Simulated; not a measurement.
Trial structure: W(O)3 (intended: SMILES [O]=[W](=[O])=[O]), bond W1-O4 stretched by 1.4 A.

```xyz
4

W      0.2016    -0.2423     0.1524
O      1.7521    -0.6149    -0.5218
O     -0.3554    -1.0829     1.5600
O     -1.5982     1.9402    -1.1905
```
Charge 0, spin multiplicity 1.

Level of theory: PBE0/def2-TZVP with def2 ECPs, restricted as run.

After 11 energy evaluations the energy has fallen by 186.4 kcal/mol and the intended bonds are there. Against the start: Newly counted as bonds: W1–O4 (3.13 → 1.72 Å). The end point (C3v): minimum.

Final geometry:
```xyz
4

W      0.1926     0.3322     0.2698
O      1.3726    -0.4462    -0.7025
O     -0.5741    -0.8760     1.2164
O     -0.9911     0.9901    -0.7836
```

Spin–orbit coupling is left out, which matters for heavy atoms. Bonds are judged by distance (1.2 times the sum of covalent radii, 1.32 for bridging hydrogen, 1.5 where pieces are held stiffly; atoms across a flat four-ring of two O, N, S or halogen bridges, and doubly bridged s-block atoms, are not joined).
